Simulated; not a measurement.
Rn2+, 84 electrons, occupied as [Hg] 6p4 (the NIST ground configuration).

Method: scalar-relativistic Kohn-Sham, Wu-Cohen GGA, spin-unpolarised, spherical densities, finite nucleus; Fermi nuclear charge, rms radius 5.6915 fm; computed with a radial shooting solver on a logarithmic mesh with Libxc functionals.

Energy parts (eV):
total: -640685.49
kinetic: 734103.01
electron-nucleus: -1605330.09
Hartree: 241898.23
exchange-correlation: -11356.64

Orbitals (lengths in bohr, moments of r in powers of bohr; r(max) is where P^2 peaks):
[
 {"orbital": "1s", "occ.": "2", "eigenvalue (eV)": "-98564.31", "<r^4>": "2.785e-07", "r(max)": "0.009129", "<r^2>": "0.0003154"},
 {"orbital": "2s", "occ.": "2", "eigenvalue (eV)": "-17966.49", "<r^4>": "0.00003937", "r(max)": "0.05343", "<r^2>": "0.004754"},
 {"orbital": "2p", "occ.": "6", "eigenvalue (eV)": "-15246.69", "<r^4>": "0.00003375", "r(max)": "0.04490", "<r^2>": "0.004119"},
 {"orbital": "3s", "occ.": "2", "eigenvalue (eV)": "-4421.494", "<r^4>": "0.001400", "r(max)": "0.1508", "<r^2>": "0.03049"},
 {"orbital": "3p", "occ.": "6", "eigenvalue (eV)": "-3651.991", "<r^4>": "0.001599", "r(max)": "0.1519", "<r^2>": "0.03196"},
 {"orbital": "3d", "occ.": "10", "eigenvalue (eV)": "-2912.340", "<r^4>": "0.001228", "r(max)": "0.1239", "<r^2>": "0.02652"},
 {"orbital": "4s", "occ.": "2", "eigenvalue (eV)": "-1069.078", "<r^4>": "0.02958", "r(max)": "0.3375", "<r^2>": "0.1436"},
 {"orbital": "4p", "occ.": "6", "eigenvalue (eV)": "-816.9843", "<r^4>": "0.04013", "r(max)": "0.3577", "<r^2>": "0.1654"},
 {"orbital": "4d", "occ.": "10", "eigenvalue (eV)": "-539.3668", "<r^4>": "0.05228", "r(max)": "0.3622", "<r^2>": "0.1832"},
 {"orbital": "4f", "occ.": "14", "eigenvalue (eV)": "-236.7806", "<r^4>": "0.07187", "r(max)": "0.3206", "<r^2>": "0.1962"},
 {"orbital": "5s", "occ.": "2", "eigenvalue (eV)": "-221.3956", "<r^4>": "0.6196", "r(max)": "0.7195", "<r^2>": "0.6609"},
 {"orbital": "5p", "occ.": "6", "eigenvalue (eV)": "-147.6913", "<r^4>": "1.054", "r(max)": "0.8004", "<r^2>": "0.8511"},
 {"orbital": "5d", "occ.": "10", "eigenvalue (eV)": "-66.0595", "<r^4>": "2.741", "r(max)": "0.9345", "<r^2>": "1.317"},
 {"orbital": "6s", "occ.": "2", "eigenvalue (eV)": "-40.6037", "<r^4>": "19.29", "r(max)": "1.628", "<r^2>": "3.645"},
 {"orbital": "6p", "occ.": "4", "eigenvalue (eV)": "-25.0314", "<r^4>": "47.24", "r(max)": "1.981", "<r^2>": "5.633"}
]

The highest occupied level is 6p at -25.031 eV. Summed over all electrons, <r^2> = 55.83 bohr^2, which gives a Langevin (diamagnetic) susceptibility term of -44.2 x 10^-6 cm^3/mol. The electron density at the nucleus is 4.091e+06 e/bohr^3 (large components only). For comparison, the ionisation energy in NIST's Atomic Spectra Database is 29 eV (semi-empirical). In exact Kohn-Sham theory the highest level is minus the ionisation energy, but local and semilocal functionals leave it too shallow, through self-interaction and a potential that decays too fast; potentials with the right tail come closer. The density falls to 0.001 e/bohr^3 at r = 4.00 bohr.

Beside tabulated values, note that spin-unpolarised runs miss the spin-polarisation part of the exchange energy of open shells, and scalar-relativistic runs lack spin-orbit coupling.

Timing: the calculation behind this took 0.21 s (wall time) on one thread (processor not recorded).
